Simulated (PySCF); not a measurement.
Method used: delta-SCF UKS SCAN, pcX-2 on the ionised atom, pcseg-1 elsewhere, spin-free X2C (PySCF). Geometries: PBE0-D3(BJ)/def2-SVP; isolated species, one conformer each. Values against the vacuum level.

Task: Order these sites by rising C 1s binding energy.
A. C3 in `[CH3:1][CH2:2][C@H:3]1[BH:4][CH2:5][CH2:6][CH2:7][CH2:8]1`
B. C7 in `[CH3:1][C:2]([CH3:3])([CH3:4])[BH:5][CH:6]1[CH2:7][CH2:8]1`
C. C6 in `[CH3:1][O:2][Si@@H:3]1[CH2:4][CH2:5][C@H:6]1[F:7]`
D. C6 in `[CH2:1]=[C:2]([CH2:3][GeH3:4])[CH2:5][C:6]([F:7])([F:8])[F:9]`

Result: A (289.74 eV), B (290.68 eV), C (292.05 eV), D (298.07 eV).

The highest is bonded to 3 F and C, the lowest to 2 C, H and B; the range is 8.33 eV.

Task: Order these sites by rising F 1s binding energy.
A. Fluorine in `C=C([CH2][GeH3])CC(F)(F)F`
B. Fluorine in `F[SiH]1CCOCC1`
C. Fluorine in `C=CC(C(=C)F)=C`

Result: B (691.93 eV), C (692.92 eV), A (693.82 eV).

The highest is bonded to C, the lowest to Si; the range is 1.89 eV.

Task: Rank by computed Si 1s binding energy, lowest first.
A. Silicon in `F[SiH]1CCOCC1`
B. Silicon in `CO[Si@@H]1CC[C@H]1F`
C. Silicon in `C[SiH2]C=O`

Result: C (1846.56 eV), B (1846.83 eV), A (1847.34 eV).

From the lowest up, the atoms are bonded to: 2 C and 2 H (1846.56); O, 2 C and H (1846.83); F, 2 C and H (1847.34).

Cost: 7 timed runs behind this (inputs of 10 to 23 atoms) needed 21 s to 6.1 min of wall time each (median 1.9 min), on one thread of various Arm Neoverse processors (where recorded). Some hosts were shared with other jobs, which can slow a run.
